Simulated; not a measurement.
C IV, 3 electrons, occupied as [He] 2s1.

Calculated with a radial shooting solver on a logarithmic mesh with Libxc functionals: Dirac Kohn-Sham, PBE, spin-unpolarised, spherical densities, finite nucleus; Fermi nuclear charge, rms radius 2.4702 fm.

Energy parts (Ry):
| part | energy |
|---|---|
| total | -69.41371 |
| kinetic | 69.35712 |
| electron-nucleus | -149.61426 |
| Hartree | 18.65791 |
| exchange-correlation | -7.81448 |

Orbitals (lengths in bohr, moments of r in powers of bohr; r(90%) holds 90 % of the orbital's charge):
1s1/2: occ. 2; eigenvalue (Ry) -24.39272; <1/r> 5.666; <r^4> 0.02525; r(90%) 0.483
2s1/2: occ. 1; eigenvalue (Ry) -4.12367; <1/r> 1.135; <r^4> 6.305; r(90%) 1.97
2p1/2: occ. 0; eigenvalue (Ry) -3.53641; <1/r> 1.063; <r^4> 5.852; r(90%) 1.94
2p3/2: occ. 0; eigenvalue (Ry) -3.53499; <1/r> 1.063; <r^4> 5.861; r(90%) 1.94

The highest occupied level is 2s1/2 at -56.105 eV. For comparison, the ionisation energy in NIST's Atomic Spectra Database is 64.494 eV (measured). In exact Kohn-Sham theory the highest level is minus the ionisation energy, but local and semilocal functionals leave it too shallow, through self-interaction and a potential that decays too fast; potentials with the right tail come closer. The density falls to 0.001 e/bohr^3 at r = 2.46 bohr. Summed over all electrons, <r^2> = 2.123 bohr^2, which gives a Langevin (diamagnetic) susceptibility term of -1.68 x 10^-6 cm^3/mol.

Beside tabulated values, note that spin-unpolarised runs miss the spin-polarisation part of the exchange energy of open shells.

Time and hardware: the calculation behind this needed 0.04 s (wall time) on one thread (processor not recorded).
